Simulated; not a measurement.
Species: Sg II. Configuration: [Rn] 5f14 6d3 7s2. All-electron calculation, Dirac Kohn-Sham, RPBE, spin-unpolarised, spherical densities, point nucleus; open shells fill j = l - 1/2 first. Program: a radial shooting solver on a logarithmic mesh with Libxc functionals.

X-ray form factor f0, the Fourier transform of the density (f0(0) = 105):

| sin(theta)/lambda (1/angstrom) | f0 (electrons) |
|---|---|
| 0.05 | 103.722 |
| 0.1 | 100.341 |
| 0.15 | 95.803 |
| 0.2 | 90.881 |
| 0.25 | 85.973 |
| 0.3 | 81.229 |
| 0.4 | 72.468 |
| 0.5 | 64.878 |
| 0.6 | 58.510 |
| 0.8 | 48.812 |
| 1 | 41.897 |
| 1.25 | 35.531 |
| 1.5 | 30.533 |
| 2 | 22.700 |

Run time: the calculation behind this took 0.33 s of wall time on one thread (processor not recorded).
